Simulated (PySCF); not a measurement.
Rf⁶⁸⁺ (rutherfordium, charge +68) across methods

[Kr], closed-shell 1S. Calculation: PySCF 2.14, in an uncontracted even-tempered set (17 s from 12 bohr⁻², ratio 2.5; 14 p from 16 bohr⁻², ratio 2.5; 7 d from 28 bohr⁻², ratio 2.5; 4 f from 76 bohr⁻², ratio 2.7; 4 g from 110 bohr⁻², ratio 2.7); scalar relativity by spin-free X2C-1e.

```
method   E (hartree)  mean ε 3d (eV)  mean ε 4s (eV)  mean ε 4p (eV)  Σ⟨r²⟩ (bohr²)   ⟨S²⟩
   LDA     -34400.26         -9260.1         -5877.1         -5249.7         0.9126  0.000
M06-2X     -34424.27         -9319.4         -5917.0         -5275.2         0.9123  0.000
r2SCAN     -34421.58         -9273.3         -5886.6         -5254.1         0.9128  0.000
   PBE     -34423.26         -9260.9         -5879.2         -5250.0         0.9122  0.000
   UHF  -34415.07413         -9373.3         -5949.7         -5293.7         0.9128  0.000
  PBE0     -34421.73         -9289.5         -5897.4         -5261.4         0.9123  0.000
 B97-3     -34420.88         -9292.1         -5899.1         -5262.6         0.9124  0.000
```

Spin-orbit coupling, which splits the p, d and f shells strongly at this Z, is absent.
